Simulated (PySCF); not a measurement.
A PySCF script (with the pyscf-properties extension) for the NMR shieldings of SMILES C[C@H]1CC=C(F)[Se]1, C₅H₇FSe, on a GFN2-xTB geometry:

```python
import basis_set_exchange as bse
import numpy as np
from pyscf import gto, dft
from pyscf.prop import nmr

atoms = """
C     1.988058    0.176478    0.009192
C     0.540635    0.405166   -0.378295
C    -0.321456   -0.859002   -0.285576
C    -1.727300   -0.490253    0.074164
C    -1.888634    0.707657    0.615637
F    -3.044519    1.206451    1.054181
Se   -0.336922    1.794698    0.782015
H     2.432286   -0.570029   -0.647636
H     2.561028    1.097517   -0.078842
H     2.057429   -0.177147    1.036080
H     0.486236    0.821492   -1.389572
H     0.078911   -1.528800    0.483498
H    -0.290387   -1.396244   -1.235722
H    -2.536044   -1.188455   -0.061289
"""
names = dict.fromkeys(["C", "F", "Se", "H"], "pcSseg-1")
basis = {el: gto.basis.parse(bse.get_basis(n, elements=[el], fmt="nwchem")) for el, n in names.items()}
mol = gto.M(atom=atoms, basis=basis, charge=0, verbose=0)
mf = dft.RKS(mol, xc="PBE0")
mf.grids.level = 2
mf.grids.alignment = dft.numint.BLKSIZE   # the property module wants whole blocks of grid points
mf.conv_tol = 1e-9
mf.kernel()

calc = nmr.RKS(mf)   # GIAO
C = mf.mo_coeff
Co = C[:, mf.mo_occ > 0]
resp = mf.gen_response(singlet=True, hermi=2)
def vind(x):   # induced exchange potential for any number of trial vectors
    d = np.einsum("pi,xij,qj->xpq", C, 2 * x.reshape(-1, C.shape[1], Co.shape[1]), Co, optimize=True)
    return np.einsum("xpq,pi,qj->xij", resp(d - d.transpose(0, 2, 1)), C, Co, optimize=True).ravel()
mo1, _ = nmr.rhf.solve_mo1(calc, with_cphf=vind)
sigma = calc.kernel(mo1)
for i, s in enumerate(sigma):   # ppm
    w = np.linalg.eigvalsh((s + s.T) / 2)
    print("%2d %-2s iso %8.1f  s11 %8.1f  s22 %8.1f  s33 %8.1f" % (i, mol.atom_pure_symbol(i), w.mean(), *w))
```

Problem. What does it print?

Solution. 
```
 0 C  iso    162.7  s11    148.5  s22    155.1  s33    184.5
 1 C  iso    129.1  s11     73.8  s22    146.8  s33    166.7
 2 C  iso    144.2  s11    116.6  s22    146.8  s33    169.4
 3 C  iso     82.2  s11     -3.4  s22    117.4  s33    132.5
 4 C  iso     11.4  s11    -72.0  s22     32.8  s33     73.3
 5 F  iso    277.6  s11    177.1  s22    277.6  s33    378.0
 6 Se iso   1382.7  s11    825.2  s22   1289.1  s33   2033.8
 7 H  iso     30.2  s11     25.6  s22     27.3  s33     37.8
 8 H  iso     30.1  s11     24.9  s22     28.0  s33     37.4
 9 H  iso     30.0  s11     26.2  s22     29.3  s33     34.6
10 H  iso     26.9  s11     22.8  s22     25.6  s33     32.2
11 H  iso     29.1  s11     24.8  s22     28.5  s33     33.9
12 H  iso     29.0  s11     25.0  s22     26.6  s33     35.4
13 H  iso     26.8  s11     24.1  s22     24.8  s33     31.6
```

These numbers come from an equivalent density-fitted implementation of the same equations, which agrees with the script to about 0.01 ppm for H and up to a few tenths of a ppm for heavy atoms, so last digits may differ.

Relativistic effects, spin–orbit coupling among them, are left out; they matter for Se and for the light atoms bonded to it.

Size and cost of the density-fitted run: 178 basis functions, 23 s wall time on 1 thread of an Arm Neoverse V2, shared host; peak memory 0.87 GiB.
